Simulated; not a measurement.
Nudged elastic band run: C2H5AlCl2

The input (input.yaml):

```yaml
crystal:
  periodic: [false, false, false]
  atoms:
    - { symbol: C, position_ang: [-1.140514, 0.527538, -0.624318] }
    - { symbol: C, position_ang: [-0.101234, -0.518737, -0.35586] }
    - { symbol: Cl, position_ang: [1.609083, 0.03693, -1.17515] }
    - { symbol: Al, position_ang: [1.179586, -0.490339, 1.134385] }
    - { symbol: Cl, position_ang: [1.140104, 1.266418, 2.317151] }
    - { symbol: H, position_ang: [-1.344596, 0.678849, -1.696762] }
    - { symbol: H, position_ang: [-2.075253, 0.168268, -0.156475] }
    - { symbol: H, position_ang: [-0.891458, 1.493394, -0.160333] }
    - { symbol: H, position_ang: [-0.291186, -1.465307, -0.883969] }
    - { symbol: H, position_ang: [1.998468, -1.748214, 1.604332] }
basis:
  gaussian: { orbitals: def2-SVP }
hamiltonian:
  xc: r2scan
  dispersion: d4
neb:
  order_check: false
  images: 5
  f_tol: 0.05
  max_iterations: 60
  initial_path: idpp
  final_atoms:
    - { symbol: C, position_ang: [-0.91723964, 0.66809707, -0.69520762] }
    - { symbol: C, position_ang: [0.00405831, -0.50552566, -0.39464162] }
    - { symbol: Cl, position_ang: [1.1991818, -0.74238932, -1.77167738] }
    - { symbol: Al, position_ang: [1.11997971, -0.36658174, 1.22405048] }
    - { symbol: Cl, position_ang: [0.05773798, -0.26746978, 3.05083686] }
    - { symbol: H, position_ang: [-1.46439595, 0.51864115, -1.64055522] }
    - { symbol: H, position_ang: [-1.65721078, 0.77153327, 0.11694777] }
    - { symbol: H, position_ang: [-0.36299368, 1.61704939, -0.77688923] }
    - { symbol: H, position_ang: [-0.58742533, -1.43784019, -0.3785056] }
    - { symbol: H, position_ang: [2.69130759, -0.3067142, 1.26864255] }
```

Launched with:

```bash
$ dft run input.yaml --threads 2 --pin off --max-ram 3072MiB --backend cpu --events-out ev --progress --plain --runs-dir out
```

Output, in part (warnings, iteration lines, the closing report on the highest movable image, with atoms numbered from 0):

```
NEB end point (image 0): max|allowed force component| = 6.606e-3 eV/Å (the criterion of neb.relax_end_points is 1.000e-2)
NEB end point (image 6): max|allowed force component| = 1.293e-2 eV/Å (the criterion of neb.relax_end_points is 1.000e-2)
NEB iter   1: max|band force component| = 6.875e-1 eV/Å  barrier→ = 0.3432 eV  barrier← = 0.0465 eV  Δτ_max = 0.1080 Å  (196 SCF iters)
NEB iter   2: max|band force component| = 3.598e-1 eV/Å  barrier→ = 0.2998 eV  barrier← = 0.0031 eV  CI = image 5  Δτ_max = 0.0682 Å  (143 SCF iters)
NEB iter   3: max|band force component| = 2.161e-1 eV/Å  barrier→ = 0.2951 eV  barrier← = -0.0016 eV  CI = image 5  Δτ_max = 0.0762 Å  (148 SCF iters)
NEB iter   4: max|band force component| = 2.421e-1 eV/Å  barrier→ = 0.2955 eV  barrier← = -0.0012 eV  CI = image 5  Δτ_max = 0.0379 Å  (146 SCF iters)
NEB iter   5: max|band force component| = 9.122e-2 eV/Å  barrier→ = 0.2951 eV  barrier← = -0.0016 eV  CI = image 5  Δτ_max = 0.0482 Å  (150 SCF iters)
NEB iter   6: max|band force component| = 4.343e-2 eV/Å  barrier→ = 0.2958 eV  barrier← = -0.0009 eV  CI = image 5  Δτ_max = 0.0000 Å  (295 SCF iters)
Total energy: -33784.60997139 eV, -1241.5615164175 hartree
Atom 0 at    -0.683360     0.866506    -0.735346 Å, force    -0.009220    -0.009001     0.005156 eV/Å
Atom 1 at     0.034863    -0.447740    -0.467129 Å, force     0.013991    -0.000564    -0.024941 eV/Å
Atom 2 at     1.467809    -0.626377    -1.607932 Å, force    -0.002885     0.001150     0.007053 eV/Å
Atom 3 at     0.796548    -0.692470     1.334054 Å, force     0.008612     0.003244    -0.006868 eV/Å
Atom 4 at    -0.564384    -0.430475     2.931153 Å, force    -0.008130     0.005655     0.015314 eV/Å
Atom 5 at    -1.036319     0.928646    -1.777810 Å, force     0.002163    -0.000638     0.001439 eV/Å
Atom 6 at    -1.559376     0.947233    -0.069562 Å, force    -0.002244     0.004589     0.001693 eV/Å
Atom 7 at    -0.032961     1.736379    -0.550614 Å, force    -0.000569    -0.000140     0.001565 eV/Å
Atom 8 at    -0.631025    -1.288983    -0.729296 Å, force     0.000625     0.001799     0.000662 eV/Å
Atom 9 at     2.291205    -1.043919     1.675483 Å, force    -0.002343    -0.006094    -0.001073 eV/Å
Dipole moment:    -0.195109     0.039518    -0.064299 e Å
```

It converged. The highest image is an end point: on this band no image between the ends rises above it. The orbitals stay closed-shell, which can raise the energy where a bond breaks towards radicals; this wasn't checked here.

Final band (atoms are numbered from 1 in the order of the input):

```csv
image,path coordinate (Å),energy (eV),Cl3–Al4 (Å),dihedral H9–C2–Al4–H10 (°)
0,0.00,0.000,2.41,2
1,0.61,0.051,2.48,19
2,1.21,0.167,2.67,45
3,1.82,0.246,2.88,69
4,2.43,0.283,2.99,89
5,3.03,0.296,3.02,109
6,3.34,0.297,3.02,118
```

Time of the run: 99 s on 2 threads of Intel(R) Xeon(R) Platinum 8488C (Sapphire Rapids) (shared host), peak memory 0.19 GiB.
